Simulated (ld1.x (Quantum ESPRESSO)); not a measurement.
**Scattering properties, ultrasoft potential for W**

```
Element                 : W
Generator               : ld1.x (Quantum ESPRESSO) 7.5
Type                    : ultrasoft
Functional              : Wu–Cohen
Relativity              : scalar-relativistic
Frozen core             : [Kr] 4d10 4f14 5s2
Valence charge          : 12
Reference configuration : 5p6 5d3 6s0 6p0 (charge +3)
Partial waves           : 6s (bound, empty): rcut 1.60, rcutus 2.05 bohr; 6s channel at 3 Ry: rcut 1.60, rcutus 2.05 bohr; 5p (bound): rcut 1.60, rcutus 1.65 bohr; 6p (bound, empty): rcut 1.60, rcutus 1.65 bohr; 5d (bound): rcut 1.05, rcutus 1.45 bohr; 5d channel at 0.95 Ry: rcut 1.05, rcutus 1.45 bohr
Local potential         : all-electron potential smoothed inside 1.90 bohr (lloc = -1)
Core correction         : Bessel-smoothed model core, default radius (core density twice the valence density)
Augmentation charge     : built from norm-conserving waves at rcut, not smoothed further
```

The phase is arctan(r·u′/u) with u = r·R(r), unwrapped; energies in Ry, scanned from -7 to 5 Ry. A pole is an energy at which the radial function vanishes at the test radius. The pseudo phase is shifted by a multiple of π to meet the all-electron one at the reference energy, and phase errors are pseudo minus all-electron; the curves can meet again beyond the range given. Levels narrower than the energy grid can be missing from the lists of poles.

| channel | radius (bohr) | reference energy (Ry) | poles, all-electron | poles, pseudo | unbroken range about the reference energy with phases within 0.05 rad | phase error 1 Ry above the reference energy (rad) |
| --- | --- | --- | --- | --- | --- | --- |
| s | 2.26 | -2.07 | 2.40 | 2.44 | the whole range | -0.001 |
| p | 2.26 | -1.52 | -5.00, 4.68 | -5.00, -3.23 | not even at the reference energy | +0.744 |
| d | 2.26 | -2.29 | -1.23 | -1.23 | the whole range | +0.000 |

A Bessel basis up to 400 Ry misses an occupied level by 0.69 Ry, so cutoffs and ghosts were not judged. Its overlap operator is not positive definite in a basis up to 400 Ry (lowest eigenvalue s -0.0028), so the file is unfit for use: the generalised eigenproblem breaks down once the basis is large enough, and its test numbers describe a broken file.

Phases in the p channel:

```json
{"E (Ry)": "-7.00", "all-electron": "1.310", "pseudo": "4.456"}
{"E (Ry)": "-6.48", "all-electron": "1.260", "pseudo": "4.407"}
{"E (Ry)": "-5.96", "all-electron": "1.118", "pseudo": "4.269"}
{"E (Ry)": "-5.44", "all-electron": "-0.712", "pseudo": "2.437"}
{"E (Ry)": "-4.92", "all-electron": "-1.604", "pseudo": "1.539"}
{"E (Ry)": "-4.40", "all-electron": "-1.715", "pseudo": "1.427"}
{"E (Ry)": "-3.88", "all-electron": "-1.772", "pseudo": "1.351"}
{"E (Ry)": "-3.36", "all-electron": "-1.819", "pseudo": "-0.530"}
{"E (Ry)": "-2.84", "all-electron": "-1.871", "pseudo": "-1.749"}
{"E (Ry)": "-2.32", "all-electron": "-1.936", "pseudo": "-1.808"}
{"E (Ry)": "-1.80", "all-electron": "-2.032", "pseudo": "-1.856"}
{"E (Ry)": "-1.28", "all-electron": "-2.192", "pseudo": "-1.908"}
{"E (Ry)": "-0.76", "all-electron": "-2.507", "pseudo": "-1.974"}
{"E (Ry)": "-0.24", "all-electron": "-3.136", "pseudo": "-2.066"}
{"E (Ry)": "0.28", "all-electron": "-3.833", "pseudo": "-2.206"}
{"E (Ry)": "0.80", "all-electron": "-4.208", "pseudo": "-2.435"}
{"E (Ry)": "1.32", "all-electron": "-4.393", "pseudo": "-2.824"}
{"E (Ry)": "1.84", "all-electron": "-4.497", "pseudo": "-3.362"}
{"E (Ry)": "2.36", "all-electron": "-4.565", "pseudo": "-3.825"}
{"E (Ry)": "2.88", "all-electron": "-4.612", "pseudo": "-4.108"}
{"E (Ry)": "3.40", "all-electron": "-4.648", "pseudo": "-4.275"}
{"E (Ry)": "3.92", "all-electron": "-4.677", "pseudo": "-4.380"}
{"E (Ry)": "4.44", "all-electron": "-4.702", "pseudo": "-4.451"}
{"E (Ry)": "4.96", "all-electron": "-4.724", "pseudo": "-4.502"}
```

Cost: the calculation behind this took 1.5 s of wall time on one thread (processor not recorded).
